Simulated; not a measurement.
Am85+, 10 electrons, occupied as [Ne].

All-electron calculation, Dirac Kohn-Sham, LDA (Slater exchange, Perdew-Wang correlation), spin-unpolarised, spherical densities, point nucleus. Program: a radial shooting solver on a logarithmic mesh with Libxc functionals.

Energy parts (hartree):
total: -19609.7558
kinetic: 26180.4181
electron-nucleus: -46746.5483
Hartree: 1138.2967
exchange-correlation: -181.9223

Orbitals (lengths in bohr, moments of r in powers of bohr; <r^-3> diverges for s and p1/2; r(90%) holds 90 % of the orbital's charge):
| orbital | occ. | eigenvalue (hartree) | <1/r> | r(90%) | <r^-3> |
|---|---|---|---|---|---|
| 1s1/2 | 2 | -4939.013 | 130.7 | 0.0241 | - |
| 2s1/2 | 2 | -1185.745 | 33.74 | 0.0839 | - |
| 2p1/2 | 2 | -1160.841 | 33.53 | 0.0724 | - |
| 2p3/2 | 4 | -990.1216 | 24.04 | 0.0857 | 41250 |

The highest occupied level is 2p3/2 at -26943 eV. For comparison, the ionisation energy in NIST's Atomic Spectra Database is 27110 eV (theoretical). In exact Kohn-Sham theory the highest level is minus the ionisation energy; the functional's error, spin-orbit coupling or QED terms that a run lacks, the filling of open shells and the uncertainty of a tabulated value can all part the two. The density falls to 0.001 e/bohr^3 at r = 0.25 bohr.

Cost: the calculation behind this needed 0.03 s of wall time on one thread (processor not recorded).
